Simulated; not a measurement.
Reactions of C2H8OSi2 (`O=CC([SiH3])[SiH3]`).

Isolated molecules relaxed with PBE0-D4/def2-TZVP; ΔE leaves out vibrations. CCSD(T)/CBS is the MP2 limit (def2-TZVPP, def2-QZVPP) plus CCSD(T) − MP2 in def2-TZVPP, frozen cores. This one scheme is used for every species, atoms too. For atomizations the MP2-based limit and the directly extrapolated one differ by several kJ/mol either way, and by 10 to 25 for some Ge, Se and Sn compounds, so smaller differences from it don't rank the levels. Functionals use def2-TZVPP. Open shells (•) are unrestricted, without spin–orbit coupling. Spin–orbit coupling would lower the free atoms: a little for C, O, Si. For Ga, Sc outer-core shells are correlated without core-valence functions, so the limit isn't a true one: a few kJ/mol of doubt a bond, and 10 to 20 or more in all where bonds break to atoms. Scalar relativity is left out up to krypton. Each species was taken in one conformer, which may not be the lowest.

| reaction | HF/CBS(def2) (kcal/mol) | CCSD/CBS(def2) (kcal/mol) | ωB97X-V (kcal/mol) | CCSD(T)/CBS(def2) (kcal/mol) |
| --- | --- | --- | --- | --- |
| `O=CC([SiH3])[SiH3]` + `N[SiH2][GaH2]` → `[SiH3]N[SiH2][GaH2]` + `O=CC[SiH3]` | -13.7 | -14.3 | -13.4 | -14.2 |
| `O=CC([SiH3])[SiH3]` + H₂ → `O=CC[SiH3]` + SiH₄ | -10.8 | -4.1 | -3.8 | -2.5 |
| `O=CC([SiH3])[SiH3]` → `C=C[SiH2][SiH2]O` | -22.8 | -23.8 | -19.1 | -23.0 |
| `O=CC([SiH3])[SiH3]` → `C=CO[SiH2][SiH3]` | -10.1 | -8.4 | -6.3 | -7.7 |
| `O=CC([SiH3])[SiH3]` + `[CH3][Sc]([NH2])[OH]` → `[CH3][Sc]([NH2])[O][SiH3]` + `O=CC[SiH3]` | -32.6 | -26.0 | -24.5 | -24.8 |
| `O=CC([SiH3])[SiH3]` + `[OH][GaH2]` → `[SiH3][O][GaH2]` + `O=CC[SiH3]` | -30.3 | -23.0 | -22.0 | -21.7 |
| `O=CC([SiH3])[SiH3]` + `C=CC=S` → `C=CC([SiH3])=S` + `O=CC[SiH3]` | 7.1 | 6.5 | 6.4 | 6.3 |
| `O=CC([SiH3])[SiH3]` → 2 C• + 8 H• + O• + 2 Si• | 813.9 | 1084.1 | 1104.8 | 1099.0 |
| `O=CC([SiH3])[SiH3]` → `C1O[SiH2]C[SiH2]1` | -34.3 | -38.8 | -37.5 | -38.1 |
| `O=CC([SiH3])[SiH3]` → `CC(=O)[SiH2][SiH3]` | 5.5 | 4.9 | 4.3 | 4.9 |

Largest T1 diagnostic: 0.017, for `C=CC([SiH3])=S`.

Wall-clock times of runs on species here (2 to 13 atoms): PBE0-D4/def2-TZVPP single point (16 runs), 0.05 to 5.5 s each on 2 to 4 threads, plus one NVIDIA H100 GPU for one of the runs; PBE0-D4/def2-TZVP vibrational analysis (14 runs), 0.15 s to 4 min each on 2 to 4 threads, plus one NVIDIA H100 GPU for one of the runs. They ran on various AMD EPYC, Arm Neoverse and Intel Xeon processors (where recorded). Some hosts and some GPUs were shared with other jobs. The program was a development build.
